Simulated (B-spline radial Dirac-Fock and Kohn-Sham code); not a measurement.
Model: Dirac-Fock energy differences between relaxed states, corrected for Breit and QED terms. Program: a radial B-spline solver. The model has no electron correlation.

Q: Identify the element and charge state from the binding energies below (tabulated ground configuration; the least bound level is included).

```csv
level,binding energy (eV)
1s,130204.6
2s,28892.9
2p1/2,28068.4
3s,10783.2
3p1/2,10429.8
3p3/2,9298.8
3d,8678.2
```

A: Am⁷⁰⁺: Z = 95 with 25 electrons, [Ar] 3d7. The hydrogen-like estimate √(E/Ry) = 97.8 for the K level lies 2.8 above Z (screening lowers it, relativity raises it); the outermost level, at 8678.2 eV, points to the charge.

Q: An atom or ion in its tabulated ground configuration has these computed binding energies (the last is its least bound level). Which is it?

| level | binding energy (eV) |
| --- | --- |
| K | 109860.9 |
| L1 | 24996.4 |
| L2 | 24297.4 |
| L3 | 21204.3 |
| M1 | 9832.5 |
| M2 | 9547.8 |
| M3 | 8732.3 |

A: Ra⁷⁰⁺: Z = 88 with 18 electrons, [Ne] 3s2 3p6. The hydrogen-like estimate √(E/Ry) = 89.9 for the K level lies 1.9 above Z (screening lowers it, relativity raises it); the outermost level, at 8732.3 eV, points to the charge.

Q: An atom or ion in its tabulated ground configuration has these computed binding energies (the last is its least bound level). Which is it?

```csv
level,binding energy (eV)
2s,17065.3
3d3/2,3774.7
3d5/2,3671.9
4p1/2,1851.6
4p3/2,1713.7
4d3/2,1498.7
4f,1215.5
```

A: Pb³²⁺: Z = 82 with 50 electrons, [Kr] 4d10 4f4.

Q: An atom or ion in its tabulated ground configuration has these computed binding energies (the last is its least bound level). Which is it?

```
level  binding energy (eV)
    K             100567.0
   L1              24889.9
 L2,3              22975.3
```

A: Bi⁷⁸⁺: Z = 83 with 5 electrons, [He] 2s2 2p1. The hydrogen-like estimate √(E/Ry) = 86.0 for the K level lies 3.0 above Z (screening lowers it, relativity raises it); the outermost level, at 22975.3 eV, points to the charge.

Q: Identify the element and charge state from the binding energies below (tabulated ground configuration; the least bound level is included).

```tsv
level	binding energy (eV)
1s	8548.6
2s	1234.0
2p1/2	1092.9
3s	306.0
3p1/2	258.1
3p3/2	255.3
3d	190.2
```

A: Ni⁸⁺: Z = 28 with 20 electrons, [Ar] 3d2. The hydrogen-like estimate √(E/Ry) = 25.1 for the K level lies 2.9 below Z; the outermost level, at 190.2 eV, points to the charge.
